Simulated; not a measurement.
One change: `CC(N)[SiH2]F` becomes `CC(N)[SiH2]N`.

PBE0-D4/def2-TZVP geometries, multiplicity 1. Each molecule was computed in one conformer, which needn't be the lowest.

| property | `CC(N)[SiH2]F` |
| --- | --- |
| HOMO energy (B3LYP/def2-TZVPP) / eV | -6.50 |
| HOMO–LUMO gap (PBE0/def2-TZVPP) / eV | 6.97 |
| size of the dipole moment (ωB97M-V/def2-TZVPP) / D | 1.11 |
| size of the dipole moment (PBE/def2-TZVPP) / D | 1.04 |
| LUMO energy (PBE0/def2-TZVPP) / eV | 0.26 |
| HOMO–LUMO gap (B3LYP/def2-TZVPP) / eV | 6.51 |

(1) Give the same properties after the change, and the shifts. (Estimate.)

## Answers

(1) The program gave:
```
                                          property  `CC(N)[SiH2]N`  shift
               HOMO energy (B3LYP/def2-TZVPP) / eV           -6.38   0.12
              HOMO–LUMO gap (PBE0/def2-TZVPP) / eV            7.20   0.23
size of the dipole moment (ωB97M-V/def2-TZVPP) / D            1.25   0.14
    size of the dipole moment (PBE/def2-TZVPP) / D            1.29   0.25
                LUMO energy (PBE0/def2-TZVPP) / eV            0.62   0.36
             HOMO–LUMO gap (B3LYP/def2-TZVPP) / eV            6.71   0.20
```

With PBE0 the HOMO rises by 0.12 eV and the LUMO rises by 0.36 eV, so the gap widens by about 0.24 eV. PBE moves the HOMO by 0.16 eV and ωB97M-V by 0.08 eV. Dipoles are sizes alone; their direction can turn.

Positive LUMOs are unbound, so they and the gaps depend on the basis.

B3LYP here is the variant with VWN-RPA as its local correlation; programs differ in this.

Wall times of runs on species here (13 to 15 atoms): PBE0-D4/def2-TZVPP single point (2 runs), 2.3 to 3.2 s each; B97M-V/def2-TZVPP single point, 6 s; wB97M-V/def2-TZVPP single point (2 runs), 8 to 13 s each; PBE0-D4/def2-TZVP relaxation (2 runs), 24 to 36 s each; PBE0-D4/def2-TZVP vibrational analysis, 2.2 min. They ran on 4 threads of Arm Neoverse V2 or Intel Xeon Platinum 8488C. The hosts were shared, so the times are rough. The program was a development build.
